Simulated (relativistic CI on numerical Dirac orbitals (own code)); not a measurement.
## Calculated levels, Lv XL

These numbers are calculated, not measured: Dirac-Coulomb-Breit CI, KLI orbitals optimised for each configuration, a model potential for QED, unscaled Slater integrals (own radial code, finite nucleus).

CI space (outside the closed core [Kr] 4d10 4f14): 5s²5p⁶5d⁹, 5s²5p⁶5d⁸5f, 5s²5p⁵5d¹⁰, 5s²5p⁶5d⁸6s, 5s²5p⁶5d⁸5g, 5s²5p⁵5d⁹5f, 5s5p⁶5d¹⁰, 5s²5p⁶5d⁷5f6s, 5s²5p⁶5d⁸6p, 5s²5p⁵5d⁹5g, 5s5p⁶5d⁹5f, 5s²5p⁶5d⁷6s6p, 5s²5p⁶5d⁸6d, 5s²5p⁵5d⁹6s, 5s²5p⁶5d⁷6s², 5s²5p⁶5d⁶5f6s², 5s²5p⁶5d⁶5g6s², 5s²5p⁵5d⁷5f6s². Double excitations out of closed p, d and f shells are left out; levels of such configurations are missing from the list, as are those of other unlisted configurations, and high levels can miss mixing partners.

The lowest level is 5s²5p⁶5d⁹ ²D5/2, with 100 % of that term; Hund's rules for 5s²5p⁶5d⁹ give ²D with J = 5/2, in agreement.

| No. | Configuration | Term | J | E (eV) | % | Next component (%) | Lifetime (s) |
| --- | --- | --- | --- | --- | --- | --- | --- |
| 1 | 5s²5p⁶5d⁹ | ²D | 5/2 | 0.000 | 100 |  |  |
| 2 | 5s²5p⁶5d⁹ | ²D | 3/2 | 46.897 | 100 |  | 1.15e-06 |
| 3 | 5d⁸(1D)5f | ²F° | 5/2 | 216.921 | 28 | 26 ⁴D° | 7.54e-10 |
| 4 | 5d⁸(3F)5f | ⁴P° | 3/2 | 217.589 | 33 | 18 ⁴D° | 1.90e-10 |
| 5 | 5d⁸(3F)5f | ⁴F° | 7/2 | 218.746 | 41 | 18 ²G° | 1.45e-09 |
| 6 | 5d⁸(3F)5f | ²I° | 13/2 | 220.765 | 44 | 32 ⁴I° |  |
| 7 | 5d⁸(3F)5f | ⁴G° | 9/2 | 221.530 | 34 | 21 ²H° | 3.12e-04 |
| 8 | 5d⁸(1D)5f | ²F° | 5/2 | 221.739 | 38 | 19 ⁴F° | 3.05e-09 |
| 9 | 5d⁸(3F)5f | ⁴H° | 11/2 | 222.770 | 37 | 28 ²H° | 4.59e-03 |
| 10 | 5d⁸(1D)5f | ²G° | 7/2 | 224.630 | 34 | 23 ⁴F° | 2.74e-09 |
| 11 | 5d⁸(1D)5f | ²D° | 3/2 | 224.952 | 45 | 23 ⁴D° | 8.15e-10 |
| 12 | 5d⁸(1D)5f | ²H° | 9/2 | 226.731 | 37 | 25 ²G° | 1.04e-03 |
| 13 | 5d⁸(1D)5f | ²P° | 1/2 | 227.357 | 49 | 47 ⁴D° | 2.46e-09 |
| 14 | 5s²5p⁵5d¹⁰ | ²P° | 3/2 | 227.437 | 54 | 21 5s²5p⁶5d⁸5f ²P° | 7.27e-11 |
| 15 | 5d⁸(3F)5f | ⁴I° | 15/2 | 230.826 | 83 | 17 ²K° | 1.50e-04 |
| 16 | 5d⁸(3F)5f | ²P° | 1/2 | 231.522 | 47 | 30 ²S° | 8.85e-10 |
| 17 | 5d⁸(3F)5f | ²G° | 9/2 | 231.743 | 53 | 31 ⁴F° | 5.55e-06 |
| 18 | 5d⁸(3F)5f | ⁴H° | 13/2 | 232.791 | 68 | 29 ²I° | 1.29e-04 |
| 19 | 5d⁸(1S)5f | ²F° | 5/2 | 233.093 | 51 | 22 ⁴G° | 8.56e-09 |
| 20 | 5d⁸(3F)5f | ²F° | 7/2 | 234.672 | 49 | 22 ⁴D° | 2.00e-09 |
| 21 | 5d⁸(1D)5f | ²H° | 11/2 | 235.129 | 47 | 44 ⁴G° | 6.83e-05 |
| 22 | 5d⁸(1D)5f | ²G° | 9/2 | 238.480 | 46 | 37 ⁴F° | 4.58e-05 |
| 23 | 5d⁸(3F)5f | ⁴G° | 11/2 | 240.476 | 50 | 40 ²H° | 4.90e-05 |
| 24 | 5d⁸(1D)5f | ²D° | 5/2 | 240.779 | 46 | 28 ²F° | 5.88e-09 |
| 25 | 5d⁸(1D)5f | ²P° | 3/2 | 242.267 | 39 | 33 ²D° | 4.38e-10 |
| 26 | 5d⁸(1G)5f | ²D° | 3/2 | 245.623 | 23 | 21 ⁴S° | 1.61e-12 |
| 27 | 5d⁸(1S)5f | ²F° | 7/2 | 246.587 | 52 | 19 ⁴D° | 7.87e-11 |
| 28 | 5s²5p⁶5d⁸5f | ²G° | 7/2 | 247.632 | 27 | 24 ⁴G° | 1.32e-12 |
| 29 | 5d⁸(1G)5f | ²F° | 5/2 | 247.796 | 26 | 21 ⁴F° | 1.25e-12 |
| 30 | 5d⁸(3P)5f | ⁴F° | 3/2 | 261.880 | 76 | 13 ²D° | 4.32e-09 |
| 31 | 5d⁸(3F)5f | ⁴D° | 1/2 | 264.378 | 44 | 32 ⁴P° | 5.39e-10 |
| 32 | 5d⁸(3P)5f | ⁴F° | 5/2 | 264.839 | 36 | 33 ⁴G° | 1.29e-10 |
| 33 | 5d⁸(3F)5f | ⁴I° | 11/2 | 266.283 | 62 | 24 ²I° | 9.19e-07 |
| 34 | 5d⁸(3F)5f | ⁴D° | 3/2 | 266.573 | 34 | 29 ²P° | 2.22e-10 |
| 35 | 5d⁸(3F)5f | ⁴H° | 9/2 | 266.798 | 47 | 31 ²G° | 9.15e-07 |
| 36 | 5d⁸(3F)5f | ⁴H° | 7/2 | 267.247 | 35 | 26 ⁴G° | 1.21e-10 |
| 37 | 5d⁸(1G)5f | ²K° | 13/2 | 268.566 | 77 | 14 ²I° | 3.48e-06 |
| 38 | 5d⁸(3P)5f | ²G° | 9/2 | 269.778 | 32 | 25 ²H° | 1.67e-06 |
| 39 | 5d⁸(1G)5f | ²D° | 5/2 | 270.330 | 35 | 28 ²F° | 1.37e-08 |
| 40 | 5d⁸(3P)5f | ⁴D° | 1/2 | 271.424 | 59 | 18 ²P° | 3.35e-10 |
| 41 | 5d⁸(1G)5f | ²F° | 7/2 | 271.918 | 45 | 27 ²G° | 8.80e-11 |
| 42 | 5d⁸(3F)6s | ⁴F | 9/2 | 273.079 | 85 | 15 ²G | 6.90e-08 |
| 43 | 5d⁸(3P)5f | ⁴D° | 3/2 | 274.359 | 52 | 19 ⁴F° | 1.29e-10 |
| 44 | 5d⁸(3P)5f | ⁴G° | 5/2 | 275.199 | 31 | 26 ²D° | 8.80e-11 |
| 45 | 5d⁸(3F)6s | ²F | 7/2 | 275.794 | 59 | 24 ⁴F | 6.04e-09 |

Energies count from the lowest computed level; ° marks odd parity; lifetimes are radiative, by E1, M1, E2, M2, E3 decay to levels of this space only; some are left blank where a channel outside the calculation adds to the decay or the decay crosses a small, uncertain gap. Percentages are summed over parent terms; the parents shown are those of the largest component, closed shells are left out there.

The mean weight of the leading LS term, summed over parents, in these 45 levels is 49 %, and that of the leading jj configuration (from the same eigenvectors) 93 %, so jj coupling describes them better and the LS labels are nominal.

At this charge energies of transitions that change n are usually good to better than 1 %, and those within a shell (Δn = 0) to a few per cent.

LS names give the leading component of a level, which can be under half, so a name can repeat, a term be missing and a line seem to break the LS rules.

Time and hardware: the calculation behind this took 2.4 s (wall time) on one thread of Arm Neoverse V2. The host was shared with other jobs, which can slow a run.
